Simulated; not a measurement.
Bh20+, 87 electrons, occupied as [Xe] 4f14 5d10 5f(5/2: 6, 7/2: 1) 6s1 6p(1/2: 1, 3/2: 0) (not the ground configuration). All-electron calculation, Dirac Kohn-Sham, PBE, spin-unpolarised, spherical densities, finite nucleus; Fermi nuclear charge, rms radius 5.97 fm (estimated from 0.836 A^(1/3) + 0.57 fm). Program: a radial shooting solver on a logarithmic mesh with Libxc functionals.

Spin-orbit splittings of the eigenvalues, e(l+1/2) - e(l-1/2), with zeta = 2 splitting/(2l+1) and mean radii in bohr:

shell,occ.,splitting (eV),zeta (eV),<r> j=l-1/2,<r> j=l+1/2
2p,6,8390,5594,0.03454,0.04705
3p,6,2008,1339,0.1074,0.1297
3d,10,362.4,145.0,0.1108,0.1170
4p,6,563.1,375.4,0.2443,0.2854
4d,10,95.42,38.17,0.2773,0.2886
4f,14,27.62,7.890,0.2684,0.2736
5p,6,160.6,107.1,0.5014,0.5778
5d,10,24.70,9.882,0.6084,0.6298
5f,7,5.721,1.635,0.6980,0.7083
6p,1,50.16,33.44,0.9580,1.076

Cost: the run behind this needed 0.17 s on one thread (processor not recorded).
